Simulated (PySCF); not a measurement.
Bonds: Ti1-C2, Ti1-C4, Ti1-C5, Ti1-C6, Ti1-C7, Ti1-I15, Ti1-I16, Ti1-I17, C2-C3, C2-C4, C2-C7, C4-C5, C5-C6, C6-C7. C3 carries H8, H9, H10; C4 carries H11; C5 carries H12; C6 carries H13; C7 carries H14.

Geometry: PBE0-D3(BJ)/def2-SVP; GIAO shifts from PySCF, gas phase, scalar relativity only through the core potential, averaged over equivalent atoms.

At B3LYP/pcSseg-1 (pcSseg-2 on Ti, def2-TZVP on I) (360 basis functions):
```tsv
atoms	δ (ppm)
Ti1	368.9
C2	143.5
C5/C6	125.1
C4/C7	124.2
C3	22.2
H11/H14	7.04
H12/H13	6.67
H8/H9/H10	2.32
```

δ = σ(ref) − σ, references computed at the same level: ⁴⁹Ti (σ = -1001.30 ppm) vs TiCl4; TMS for ¹³C (σ = 179.24 ppm) and ¹H (σ = 31.38 ppm).

What do these become at PBE0/pcSseg-1 (pcSseg-2 on Ti, def2-TZVP on I)?

Answers


| atoms | δ at PBE0/pcSseg-1 (pcSseg-2 on Ti, def2-TZVP on I) | change |
| --- | --- | --- |
| Ti1 | 322.9 | -46.0 |
| C2 | 141.8 | -1.7 |
| C5/C6 | 124.4 | -0.7 |
| C4/C7 | 123.7 | -0.5 |
| C3 | 21.9 | -0.3 |
| H11/H14 | 7.20 | +0.16 |
| H12/H13 | 6.80 | +0.13 |
| H8/H9/H10 | 2.34 | +0.02 |

Chemical shifts δ = σref − σ; ⁴⁹Ti (σref -940.31) vs TiCl4; ¹³C (σref 184.41) and ¹H (σref 31.27) vs TMS, all at this level.

The largest change is at Ti1 (Ti bonded to 5 C, 3 I). Cost: 360 basis functions. The order of the carbon signals is the same at both levels.

I is described by an effective core potential, so it has no shielding of its own here; spin–orbit effects on the atoms bonded to it, which can be large, are absent, and the values of these neighbours are rough.

Of two timed runs behind this (inputs of 17 atoms), the shorter took 60 s of wall time and the longer 1.7 min, on 2 threads of AMD EPYC 9R45. The hosts were shared with other jobs.
